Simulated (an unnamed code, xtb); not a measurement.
## Relaxing a trial structure of CClF3Si

The starting geometry of this gas-phase singlet has its atoms placed at random.

```xyz
6

C    -0.7378    0.7386   -0.1469
Cl   -0.0297   -1.3608   -0.3062
F     0.9171   -0.8993    0.7321
F    -1.2368   -1.0111    1.2145
F     0.4535    0.7023    0.9061
Si   -0.3707    0.8651   -1.7618
```

One run relaxed it with r2SCAN-D4/def2-SVP. What is a likely outcome?

It ends as `FC(F)(F)[Si]Cl`. Distances that change by over a tenth: C1–Si6 (1.66 → 1.99 Å). Contacts that open: Cl2–F3 (1.48 → 3.44 Å). Contacts that close: C1–F3 (2.49 → 1.36 Å), C1–F4 (2.27 → 1.34 Å), C1–F5 (1.59 → 1.35 Å), Cl2–Si6 (2.68 → 2.08 Å).

The energy falls by 15.80 eV over 18 steps:

| step | E − E(last) (eV) |
| --- | --- |
| 1 | 15.804 |
| 3 | 10.402 |
| 5 | 5.981 |
| 7 | 4.495 |
| 9 | 2.643 |
| 10 | 1.641 |
| 12 | 0.222 |
| 14 | 0.003 |
| 16 | 0.000 |
| 18 | 0.000 |

Final geometry (Å):

```xyz
6

C    -0.1315    0.1566    0.5637
Cl   -0.5866   -1.7855   -1.6955
F     0.9925   -0.4375    1.0476
F    -1.1858   -0.4889    1.0809
F    -0.1528    1.4149    1.0552
Si    0.0597    0.1752   -1.4142
```

From the same start GFN2-xTB ends elsewhere, at `F[Si]C(F)(F)Cl`.

From so rough a start the end depends on the optimiser's path, so another program may land elsewhere. The end wasn't checked by frequencies. Run with the unnamed code, 63 s on 1 thread of Intel(R) Xeon(R) Platinum 8259CL CPU @ 2.50GHz (Skylake/Cascade Lake) (shared host).
